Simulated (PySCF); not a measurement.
# From a computed spectrum to the compound

A species of 5 atoms with charge 1 has these harmonic modes (PBE0, small Gaussian bases with core potentials, PySCF 2.14.0):

| cm⁻¹ | km/mol | symmetry |
| --- | --- | --- |
| 43 | 9.8 | a1 |
| 101 | 7.0 | b1 |
| 103 | 0.0 | a2 |
| 119 | 2.9 | b2 |
| 182 | 3.0 | a1 |
| 390 | 46.7 | a1 |
| 394 | 152.6 | b2 |
| 2265 | 332.0 | b2 |
| 2270 | 89.8 | a1 |

**Question.** Which species is it, and in which structure?

**Answer.** [La(CN)2]+ (singlet):
```xyz
5

La    0.0000    0.0000   -0.4550
C     1.9684    0.0000    0.8980
N     2.9773    0.0000    1.4871
C    -1.9684    0.0000    0.8980
N    -2.9773    0.0000    1.4871
```
Ideal gas at 298.15 K and 1 bar: S = 367.3 J/(mol K), Cp = 86.2 J/(mol K), H − H(0 K) = 21.0 kJ/mol (rigid rotor, harmonic modes, spin degeneracy alone; the modes under 60 cm⁻¹ make these uncertain). 
 Other answers can fit too; this one was computed.

The PySCF run behind this (5 atoms in its input) needed 27 s of wall time on 2 threads of Arm Neoverse V2. The host was shared, so the time is rough.
